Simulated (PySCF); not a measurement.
# How methods differ on the ionisation energy of Rn⁸⁵⁺

Rn⁸⁵⁺ 1s1 (2S) → Rn⁸⁶⁺ (bare nucleus), as a difference of total energies. Calculation: PySCF 2.14, in an even-tempered Gaussian basis (16 s from 290 bohr⁻², ratio 2.2; 7 p from 440 bohr⁻², ratio 2.4; 4 d from 1300 bohr⁻², ratio 2.4; 3 f from 2000 bohr⁻², ratio 2.4; 3 g from 3000 bohr⁻², ratio 2.4); scalar relativity by spin-free X2C-1e. The calculations carry no spin-orbit coupling.

```csv
method,ionisation energy (eV),difference from reference (eV)
UHF,113053.9,+211.7
LDA,112938.0,+95.8
PBE,113071.3,+229.1
PBE0,113066.9,+224.7
r2SCAN,113071.8,+229.6
BHandHLYP,113067.9,+225.7
M06,113085.3,+243.1
```

Reference: 112842.2 ± 0.7 eV (theoretical estimate listed by NIST; NIST Atomic Spectra Database, ionization energies).

For one electron Hartree-Fock is exact for this Hamiltonian up to the basis; QED and nuclear recoil make up the gap, and the density functionals add self-interaction.
